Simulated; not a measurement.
Species: C3H4S, SMILES `C=CC=S` (charge 0, multiplicity 1).

Task: Give a relaxed geometry from the program with PBE0-D3(BJ)/def2-TZVP.

Result: Several could match; the one computed here: the end point of this relaxation (other conformers can exist; outside a Z-matrix the atoms follow the SMILES, hydrogens last).
Cartesian coordinates (Å) in one orientation:
```xyz
8

C     -1.247    -0.071    -0.215
C     -0.115     0.107     0.472
C      1.180    -0.015    -0.152
S      2.599     0.182     0.599
H     -1.228    -0.313    -1.272
H     -2.219     0.021     0.255
H     -0.128     0.349     1.530
H      1.157    -0.260    -1.217
```
